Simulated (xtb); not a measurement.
C3H10N, charge +1, singlet, geometry from GFN2-xTB.

The xtb input:
```
$ xtb mol.xyz --gfn 2 --chrg 1 --gbsa thf --json

# file mol.xyz
14

C     -0.39725636    -1.28515272     0.57940966
C      0.09548258     0.13341939     0.36938894
C     -0.99337004     1.06988112    -0.11711552
N      1.19105752     0.10155536    -0.67598328
H     -0.84469694    -1.68443903    -0.32777214
H      0.40505652    -1.94411756     0.90202263
H     -1.15853618    -1.29523998     1.35356128
H      0.54487941     0.51899422     1.28845147
H     -0.61198119     2.07383791    -0.28632852
H     -1.77502768     1.14029938     0.63322578
H     -1.44860097     0.70137169    -1.03339990
H      0.80054989    -0.25809640    -1.55779652
H      1.95847618    -0.51671124    -0.38424334
H      1.56334124     1.04432681    -0.84593620
```

Task: What does this run give for the HOMO-LUMO gap, partial charges in atom order, total energy?

Result: 
The HOMO-LUMO gap is 9.78 eV and the partial charges in atom order is C1 -0.15, C2 -0.07, C3 -0.15, N4 -0.23, H5 0.08, H6 0.08, H7 0.10, H8 0.15, H9 0.08, H10 0.10, H11 0.08, H12 0.31, H13 0.31, H14 0.31. The total energy is -14.096572 Ha.
